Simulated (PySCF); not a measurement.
These 2 structures share the formula C6H5N3Se. Theory: PySCF 2.14.0, PBE0-D3(BJ)/def2-SVP geometry optimisation, gas phase. Energies are electronic, without zero-point or thermal terms, for one conformer each. No frequencies were run at this level. Point groups hold within 0.08 Å.

Question: Rank from lowest to highest electronic energy at this level (kcal/mol).
A. `[CH3:1]/[N:2]=[CH:3]\[c:4]1[cH:5][c:6]([C:7]#[N:8])[se:9][n:10]1` with N2–C3–C4–C5 -179°
B. `C[Se]C#Cc1ncncn1`

Answer: A (0.0), B (6.2).

As drawn, the lower has a C≡N group and a C=N bond, which the higher lacks; the higher has a C≡C bond, which the lower lacks.

```csv
SMILES,E (Eh),E rel (kcal/mol),dipole (D),point group,"A, B, C (MHz)"
C/N=C\c1cc(C#N)[se]n1,-2796.07517,0.0,1.47,Cs,"2115, 600.6, 469.1"
C[Se]C#Cc1ncncn1,-2796.06533,6.2,2.83,Cs,"3893, 321.7, 297.7"
```

Of two timed runs behind this (PBE0-D3(BJ)/def2-SVP geometry optimisation; inputs of 15 atoms), the shorter took 87 s of wall time and the longer 3.7 min, on one thread of Arm Neoverse V1 (where recorded). Some hosts were shared with other jobs.
